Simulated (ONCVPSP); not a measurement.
# Au ONCV: all-electron and pseudo phase curves

Au, optimised norm-conserving Vanderbilt (ONCV), made with ONCVPSP 4.0.1 (PBEsol, non-relativistic). Core [Kr] 4d10 4f14, reference 5s2 5p6 5d10 6s1. Waves: 5s+6s: rc 1.90 bohr, ncon 3, nbas 6, qcut 6.9 1/bohr, 2 projectors; 5p: rc 1.70 bohr, ncon 5, nbas 9, qcut 10.1 1/bohr, 2 projectors, debl 2 Ha; 5d: rc 1.30 bohr, ncon 4, nbas 7, qcut 8.7 1/bohr, local; f scattering state at 0.15 Ha: rc 1.95 bohr, ncon 3, nbas 6, qcut 6.3 1/bohr, 2 projectors, debl 2.7 Ha. Local part: the d channel. Core correction: polynomial model core, fcfact 0.65.

The phase is arctan(r·R′/R) of the radial function R(r), unwrapped; energies in Ha, scanned from -5 to 5 Ha. A pole is an energy at which the radial function vanishes at the test radius. The pseudo phase is shifted by a multiple of π to meet the all-electron one at the reference energy, and phase errors are pseudo minus all-electron; the curves can meet again beyond the range given. Levels narrower than the energy grid can be missing from the lists of poles. n/a: not evaluated, since a narrow level or a reset projector energy made the automatic matching unsafe.

| channel | radius (bohr) | reference energy (Ha) | poles, all-electron | poles, pseudo | unbroken range about the reference energy with phases within 0.05 rad | phase error 1 Ha above the reference energy (rad) |
| --- | --- | --- | --- | --- | --- | --- |
| s | 1.93 | -0.15 | -2.96, 4.09 | -2.96, 3.96 | the whole range | -0.001 |
| p | 1.72 | -1.99 | -1.46 | -1.46 | the whole range | -0.000 |
| d | 1.32 | -0.30 | 3.54 | 3.38 | the whole range | -0.002 |
| f | 1.98 | 0.15 | 2.98 | 2.98 | n/a | n/a |

Phases in the d channel:

```json
{"E (Ha)": "-4.96", "all-electron": "1.181", "pseudo": "1.176"}
{"E (Ha)": "-4.48", "all-electron": "1.141", "pseudo": "1.136"}
{"E (Ha)": "-4.00", "all-electron": "1.090", "pseudo": "1.084"}
{"E (Ha)": "-3.52", "all-electron": "1.020", "pseudo": "1.014"}
{"E (Ha)": "-3.04", "all-electron": "0.921", "pseudo": "0.914"}
{"E (Ha)": "-2.56", "all-electron": "0.774", "pseudo": "0.766"}
{"E (Ha)": "-2.08", "all-electron": "0.541", "pseudo": "0.532"}
{"E (Ha)": "-1.60", "all-electron": "0.177", "pseudo": "0.170"}
{"E (Ha)": "-1.12", "all-electron": "-0.293", "pseudo": "-0.296"}
{"E (Ha)": "-0.64", "all-electron": "-0.710", "pseudo": "-0.711"}
{"E (Ha)": "-0.16", "all-electron": "-0.991", "pseudo": "-0.991"}
{"E (Ha)": "0.32", "all-electron": "-1.168", "pseudo": "-1.169"}
{"E (Ha)": "0.80", "all-electron": "-1.285", "pseudo": "-1.286"}
{"E (Ha)": "1.28", "all-electron": "-1.367", "pseudo": "-1.369"}
{"E (Ha)": "1.76", "all-electron": "-1.428", "pseudo": "-1.432"}
{"E (Ha)": "2.24", "all-electron": "-1.476", "pseudo": "-1.481"}
{"E (Ha)": "2.72", "all-electron": "-1.515", "pseudo": "-1.523"}
{"E (Ha)": "3.20", "all-electron": "-1.549", "pseudo": "-1.558"}
{"E (Ha)": "3.68", "all-electron": "-1.580", "pseudo": "-1.591"}
{"E (Ha)": "4.16", "all-electron": "-1.608", "pseudo": "-1.623"}
{"E (Ha)": "4.64", "all-electron": "-1.635", "pseudo": "-1.654"}
```

Cost: the ONCVPSP run behind this took 5.4 s of wall time on one thread (processor not recorded).
